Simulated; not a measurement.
Results of a calculation; reference values are marked as such.
He+, 1 electrons, occupied as 2p1 (not the ground configuration).

Level of theory: scalar-relativistic Kohn-Sham, BP86, spin-polarised, spherical densities, point nucleus; open shells are filled with parallel spins first (a radial shooting solver on a logarithmic mesh with Libxc functionals).

Energy parts (hartree):
| part | energy |
|---|---|
| total | -0.50397 |
| kinetic | 0.49501 |
| electron-nucleus | -0.99495 |
| Hartree | 0.18131 |
| exchange-correlation | -0.18535 |

Orbitals (lengths in bohr, moments of r in powers of bohr; r(max) is where P^2 peaks):
1s up: occ. 0; eigenvalue (hartree) -1.73910; <r^2> 0.8421; <r^4> 1.751; r(max) 0.5364
2p up: occ. 1; eigenvalue (hartree) -0.37462; <r^2> 7.517; <r^4> 105.6; r(max) 2.009

The highest occupied level is 2p up at -10.194 eV. The configuration is held as typed, so some empty levels lie below it. Spin moment in Bohr magnetons: 1. The density falls to 0.001 e/bohr^3 at r = 3.62 bohr. Summed over all electrons, <r^2> = 7.517 bohr^2, which gives a Langevin (diamagnetic) susceptibility term of -5.95 x 10^-6 cm^3/mol.

The run behind this took 0.04 s of wall time on one thread (processor not recorded).
